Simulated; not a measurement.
The numbers below are computed, except where a source is named.
Isoelectronic series with 2 electrons, each ion in its NIST ground configuration. Level of theory: scalar-relativistic Kohn-Sham, PBE, spin-polarised, spherical densities, point nucleus (a radial shooting solver on a logarithmic mesh with Libxc functionals). Total energies (hartree) and mean radii <r> (bohr) (* marks an orbital that is empty in some or all of the ions):

ion     configuration  E (hartree)      2p*      2s*       1s
Ir75+            [He]   -6434.3945  0.06210  0.07007  0.01735
Pb80+            [He]   -7406.0490  0.05775  0.06452  0.01597
Fr85+            [He]   -8474.7972  0.05389  0.05951  0.01472
U90+             [He]   -9651.8455  0.05042  0.05493  0.01357
Bk95+            [He]  -10951.6381  0.04730  0.05071  0.01251
No100+           [He]  -12393.2969  0.04445  0.04677  0.01152

Estimate the row of Bh105+ ([He]).

Answer. E (hartree) -14003.0242; 2p* 0.04186; 2s* 0.04306; 1s 0.01057.

Run times: 7 timed runs behind this took 0.05 s of wall time each, on one thread (processor not recorded).
